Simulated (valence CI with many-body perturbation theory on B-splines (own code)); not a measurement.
Values are calculated unless marked as measured or tabulated.
**Hyperfine factors and g values of Ac48+**

Level of theory: valence CI with perturbative core correlation (CI+MBPT): five valence electrons over a frozen Dirac-Fock core [Kr], radial functions for each j: 7 s, 7 p, 8 d, 6 f, 4 g, 1 h, with the one-electron correlation potential Σ1 (screened to all orders), the two-electron term Σ2, the three-electron term Σ3, Breit, model QED; selected single and double excitations, second order for the rest (own B-spline code, finite nucleus).

No measured spectrum was set against this ion. As an estimate, large intervals hold to a few tenths of a per cent, small ones and those within an open d or f shell to about a per cent. The list stops below the first excitations out of the core. Only levels of the ground parity were solved; by the run's estimate the other parity begins above the list, which can be wrong where configurations are misplaced.

A/g_I is the dipole constant over the nuclear g factor μ/I (μ in nuclear magnetons, uniformly magnetised nucleus), B/Q the quadrupole constant per barn. Both hold the static response of the core; the bare values leave it out. Large factors of s and p1/2 electrons are usually good to 5 to 10 %; those of open d and f shells near neutrality can be off by tens of per cent, and small factors of p3/2, d and f electrons come from cancelling terms and can be off by a factor of two or in sign, in half-filled shells by more. B is blank for J = 1/2, where it vanishes, and for nearly pure S terms. Energies count from the lowest level.

Levels are named by their leading jj configuration (3d3/2^4 stands for four electrons in 3d with j = 3/2), which in mixed levels can hold well under half, so a name can repeat and another be missing. Letters in brackets count levels of one name in rising energy.

| Level | E (cm⁻¹) | g | A/g_I (MHz) | A/g_I bare | B/Q (MHz/b) | B/Q bare |
| --- | --- | --- | --- | --- | --- | --- |
| (4d3/2^4 4d5/2) J=5/2 | 0 | 1.254 | 19300 | 20200 | 41300 | 39700 |
| (4d3/2^3 4d5/2^2) J=5/2 [a] | 332640 | 1.332 | 10400 | 11700 | 13800 | 13200 |
| (4d3/2^3 4d5/2^2) J=7/2 [a] | 379660 | 1.170 | 22500 | 23000 | 48000 | 46400 |
| (4d3/2^3 4d5/2^2) J=3/2 [a] | 386370 | 1.135 | 30000 | 30400 | 36900 | 35600 |
| (4d3/2^3 4d5/2^2) J=11/2 | 389630 | 1.097 | 30300 | 30500 | -4540 | -4710 |
| (4d3/2^3 4d5/2^2) J=9/2 | 409050 | 1.132 | 26800 | 27100 | 45800 | 44200 |
| (4d3/2^3 4d5/2^2) J=5/2 [b] | 423730 | 1.125 | 27900 | 28200 | -3870 | -3680 |
| (4d3/2^3 4d5/2^2) J=1/2 | 439500 | 1.744 | -18500 | -15200 |  |  |
| (4d3/2^3 4d5/2^2) J=7/2 [b] | 440280 | 1.064 | 33600 | 33600 | -53200 | -51500 |
| (4d3/2^3 4d5/2^2) J=3/2 [b] | 512690 | 0.803 | 54100 | 52800 | -50000 | -48400 |
| (4d3/2^2 4d5/2^3) J=5/2 [a] | 707240 | 1.333 | 6700 | 7960 | 2090 | 2030 |
| (4d3/2^2 4d5/2^3) J=7/2 [a] | 744130 | 1.212 | 19200 | 19900 | -1410 | -1370 |
| (4d3/2^2 4d5/2^3) J=11/2 | 750110 | 1.095 | 29400 | 29600 | 577 | 581 |
| (4d3/2^2 4d5/2^3) J=9/2 [a] | 756070 | 1.145 | 25100 | 25500 | -3460 | -3350 |
| (4d3/2^2 4d5/2^3) J=1/2 [a] | 771590 | 0.432 | 90000 | 87000 |  |  |
| (4d3/2^2 4d5/2^3) J=13/2 | 774440 | 1.070 | 31900 | 31900 | -16.4 | 3.22 |
| (4d3/2^2 4d5/2^3) J=3/2 [a] | 780160 | 1.163 | 24300 | 24800 | 490 | 442 |
| (4d3/2^2 4d5/2^3) J=5/2 [b] | 783430 | 1.020 | 36100 | 35900 | -3610 | -3460 |
| (4d3/2^2 4d5/2^3) J=9/2 [b] | 808450 | 1.105 | 28700 | 28900 | 869 | 844 |
| (4d3/2^2 4d5/2^3) J=7/2 [b] | 816560 | 0.985 | 39500 | 39100 | -1720 | -1670 |
| (4d3/2^2 4d5/2^3) J=5/2 [c] | 822260 | 1.053 | 33100 | 33100 | 3130 | 2980 |
| (4d3/2^2 4d5/2^3) J=3/2 [b] | 823060 | 0.865 | 49600 | 48700 | 3140 | 3100 |
| (4d3/2^2 4d5/2^3) J=1/2 [b] | 848080 | 1.747 | -25800 | -22500 |  |  |
| (4d3/2^2 4d5/2^3) J=7/2 [c] | 851770 | 1.031 | 35600 | 35400 | 1580 | 1520 |
| (4d3/2^2 4d5/2^3) J=9/2 [c] | 885870 | 1.104 | 28800 | 29000 | 10300 | 10000 |
| (4d3/2^2 4d5/2^3) J=3/2 [c] | 941040 | 1.182 | 22300 | 22900 | -8620 | -8380 |
| (4d3/2^2 4d5/2^3) J=5/2 [d] | 960150 | 1.179 | 22300 | 22800 | 7670 | 7440 |
| (4d3/2 4d5/2^4) J=5/2 [a] | 1127000 | 1.254 | 12500 | 13300 | -16700 | -16000 |
| (4d3/2 4d5/2^4) J=7/2 [a] | 1165600 | 1.184 | 21900 | 22400 | -52500 | -50700 |
| (4d3/2 4d5/2^4) J=3/2 [a] | 1175700 | 1.015 | 32800 | 32500 | -38200 | -36900 |
| (4d3/2 4d5/2^4) J=11/2 | 1176300 | 1.075 | 30900 | 30900 | 4200 | 4410 |
| (4d3/2 4d5/2^4) J=9/2 | 1200300 | 1.118 | 27100 | 27300 | -53400 | -51600 |
| (4d3/2 4d5/2^4) J=5/2 [b] | 1217700 | 1.110 | 27800 | 28000 | 8520 | 8220 |
| (4d3/2 4d5/2^4) J=7/2 [b] | 1231000 | 1.022 | 34900 | 34700 | 59300 | 57400 |
| (4d3/2 4d5/2^4) J=1/2 | 1254000 | 1.387 | -11300 | -9910 |  |  |
| (4d3/2 4d5/2^4) J=3/2 [b] | 1321700 | 0.854 | 53000 | 52000 | 56400 | 54600 |

(1) Take the isotope of mass number 227, with I = 3/2, μ = 1.1 μN and Q = 1.74 b. What is the hyperfine structure of (4d3/2^3 4d5/2^2) J=1/2?

Results:

(1) From the table A = -13600 MHz. Shifts from the centre of gravity in MHz: F = 1: 17000, F = 2: -10200.

Run time: the calculation behind this took 3.9 min (wall time) on one thread of Intel Xeon Platinum 8488C (Sapphire Rapids). The host was shared, so the time is rough.
